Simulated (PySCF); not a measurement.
**Basis and Hamiltonian dependence of the ionisation energy of At**

At [Xe] 4f14 5d10 6s2 6p5 (2P) → At⁺ [Xe] 4f14 5d10 6s2 6p4 (3P). All values are computed (PySCF 2.14, energy differences of UHF-based or UKS calculations, no spin-orbit coupling). Values in eV.

| basis | Hamiltonian | functions | UHF | r2SCAN | PBE0 | MP2 (valence) | CCSD(T) (valence) | CCSD(T) (valence and next inner shell) |
| --- | --- | --- | --- | --- | --- | --- | --- | --- |
| def2-SVP with the def2 core potential (60 electrons) | ECP | 26 | 9.025 | n/a | 9.983 | 9.522 | 9.529 | n/a |
| def2-TZVP with the def2 core potential (60 electrons) | ECP | 50 | 8.977 | 9.923 | n/a | 9.652 | 9.717 | n/a |
| aug-cc-pVTZ-PP with ECP60MDF | ECP | 55 | 8.984 | 9.930 | 9.966 | 9.695 | 9.766 | n/a |
| def2-TZVPPD with the def2 core potential (60 electrons) | ECP | 59 | 8.975 | 9.920 | 9.961 | 9.656 | 9.723 | 9.791 |
| x2c-TZVPPall | spin-free X2C | 83 | 8.989 | 9.951 | 9.978 | 9.666 | 9.730 | 9.795 |
| aug-cc-pVTZ-DK3 | spin-free X2C | 84 | 8.985 | 9.927 | 9.967 | 9.693 | 9.765 | n/a |
| aug-cc-pVQZ-PP with ECP60MDF | ECP | 92 | 8.973 | 9.925 | 9.960 | 9.790 | 9.878 | n/a |
| aug-cc-pwCVTZ-PP with ECP60MDF | ECP | 96 | 8.972 | 9.925 | 9.959 | 9.701 | 9.774 | n/a |
| x2c-TZVPPall with one added diffuse shell each of s, p, d, f type | spin-free X2C | 99 | 9.001 | 9.953 | 9.986 | 9.695 | 9.767 | n/a |
| aug-cc-pVQZ-PP with one added diffuse shell each of s, p, d, f, g type with ECP60MDF | ECP | 117 | 8.973 | 9.925 | 9.960 | 9.792 | n/a | n/a |
| aug-cc-pwCVTZ-DK3 | spin-free X2C | 125 | 8.980 | 9.927 | 9.968 | 9.708 | 9.781 | n/a |
| aug-cc-pwCVTZ-DK3 with one added diffuse shell each of s, d, f type | spin-free X2C | 138 | 8.980 | 9.927 | 9.968 | 9.709 | n/a | n/a |
| x2c-QZVPPall | spin-free X2C | 142 | 8.981 | 9.927 | 9.967 | 9.776 | n/a | n/a |

Q: Estimate the row for aug-cc-pVTZ-PP with one added diffuse shell each of d, f type with ECP60MDF (ECP, 67 functions).

A: From the rows with the same Hamiltonian and similar size; the calculation gives UHF 8.98; r2SCAN 9.93; PBE0 9.97; MP2 (valence) 9.70; CCSD(T) (valence) 9.77 (eV).

Extrapolation of CCSD(T) (valence) from aug-cc-pVTZ-PP with ECP60MDF and aug-cc-pVQZ-PP with ECP60MDF: the correlation parts are 0.782 and 0.905 eV; with the X⁻³ form and unrounded values, (4³ × 0.905 − 3³ × 0.782)/(4³ − 3³) = 0.995 eV, and adding the Hartree-Fock value 8.973 eV of the larger basis gives 9.968 eV.

Frozen in the all-electron rows: valence and next inner shell: [Kr] 4d10 4f14; valence: [Xe] 4f14 5d10; with a core potential, the same shells as far as they lie outside it.

Spin-orbit coupling is strong in these open shells (close to jj coupling), so the scalar numbers refer to model states.

Between the lowest levels the reference is 9.318 eV (measured; NIST Atomic Spectra Database, ionization energies); it includes spin-orbit coupling, which these numbers lack.
